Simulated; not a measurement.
A geometry optimisation was started from the structure below. Cl5Si2 (intended: SMILES Cl[Si](Cl)[Si](Cl)(Cl)Cl), flat 2D drawing taken as the geometry.

```xyz
7

Cl    -2.2254     1.7987     0.0000
Si    -1.1869     0.0000     0.0000
Cl    -2.2254    -1.7987     0.0000
Si     0.8901     0.0000     0.0000
Cl     2.9672     0.0000     0.0000
Cl     0.8901    -2.0770     0.0000
Cl     0.8901     2.0770     0.0000
```
Charge 0, spin multiplicity 2.

What does the optimisation end at, by PBE0/def2-TZVP, unrestricted?

After 6 energy evaluations the energy has fallen by 13.7 kcal/mol and the intended bonds are there. The end point (C2v): saddle of order 2, 148i, 73i cm⁻¹. The lowest imaginary mode moves mainly Si2, Si4, Cl7, Cl6. The symmetry of the start probably held the run here.
Followed downhill from there, the structure relaxes by a further 50.9 kcal/mol and now the bonds are those of the previous point (now against before: Si–Si 2.35 against 2.26 Å; Cl–Si 2.04/2.05 against 2.02/2.07/2.12 Å; sorted bond angles differing by up to 67°, as the square-planar Si4 turns tetrahedral). The end point (Cs): minimum.

Final geometry:
Bonds (Å): Cl1–Si2 2.049, Si2–Cl3 2.049, Si2–Si4 2.352, Si4–Cl5 2.037, Si4–Cl6 2.036, Si4–Cl7 2.036; angles (°): Cl1–Si2–Cl3 109.7, Cl1–Si2–Si4 108.9, Cl3–Si2–Si4 108.9, Si2–Si4–Cl5 112.9, Si2–Si4–Cl6 108.2, Si2–Si4–Cl7 108.2, Cl5–Si4–Cl6 109.1, Cl5–Si4–Cl7 109.1, Cl6–Si4–Cl7 109.3.

At the end point <S²> = 0.75. Bonds are judged by distance (1.2 times the sum of covalent radii, 1.32 for bridging hydrogen, 1.5 where pieces are held stiffly; atoms across a flat four-ring of two O, N, S or halogen bridges, and doubly bridged s-block atoms, are not joined).
